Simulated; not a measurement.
Reactions of `[SiH3]C=CCCl`.

Calculated with an electronic-structure code (gas phase, PBE0-D4/def2-TZVP geometries, no zero-point term in ΔE). CBS: MP2 limit from def2 TZ/QZ plus the TZ coupled-cluster correction, frozen cores. This one scheme is used for every species. Double bonds are as drawn, so ΔE can hold a change between cis and trans. Functionals use def2-TZVPP. For Ge outer-core shells are correlated without core-valence functions, which leaves a few kJ/mol of doubt a bond. Scalar relativity is left out up to krypton. Each species was taken in one conformer, which may not be the lowest.

```
                                                                        reaction  PBE0-D4 (eV)
`[SiH3]/C=C\CCl` + `[F][GeH]([SH])[Cl]` → `[F][Ge]([SiH3])([SH])[Cl]` + `C=CCCl`         -0.34
                                             `[SiH3]/C=C\CCl` → `C=C([SiH3])CCl`         -0.01
                                              `[SiH3]/C=C\CCl` → `C[Si]1(Cl)CC1`         -1.86
     `[SiH3]/C=C\CCl` + `C1[SiH2]N[SiH2]1` → `[SiH3]C1[SiH2]N[SiH2]1` + `C=CCCl`         -0.24
                                          `[SiH3]/C=C\CCl` → `C[Si@H]1C[C@H]1Cl`         -0.19
               `[SiH3]/C=C\CCl` + `CO[SiH](N)O` → `CO[SiH](N)O[SiH3]` + `C=CCCl`         -1.05
                                 `[SiH3]/C=C\CCl` + H₂O → `O/C=C/[SiH3]` + `CCl`          0.09
                                  `[SiH3]/C=C\CCl` + H–F → `FC/C=C/[SiH3]` + HCl          0.15
                                    `[SiH3]/C=C\CCl` + HCl → `Cl/C=C/CCl` + SiH₄          0.50
                            `[SiH3]/C=C\CCl` + SiH₄ → `[SiH3]/C=C/C[SiH3]` + HCl         -0.68
```

Task: Give the CCSD(T)/CBS values in the same order. (Estimate.)

Result: The calculation gave: -0.31, -0.03, -1.70, -0.26, -0.01, -1.15, 0.22, 0.22, 0.56, -0.68 eV.

Largest T1 diagnostic: 0.013, for `O/C=C/[SiH3]`.

Wall times of runs on species here (2 to 15 atoms): PBE0-D4/def2-TZVPP single point (20 runs), 0.15 to 6 s each on 2 to 4 threads, plus one NVIDIA H100 GPU for one of the runs; CCSD(T)/def2-TZVPP single point (20 runs), 0.25 s to 20 min each on 2 to 4 threads, plus one NVIDIA H100 GPU for one of the runs. They ran on various AMD EPYC and Arm Neoverse processors (where recorded). Some hosts and some GPUs were shared, and the program was a development build.
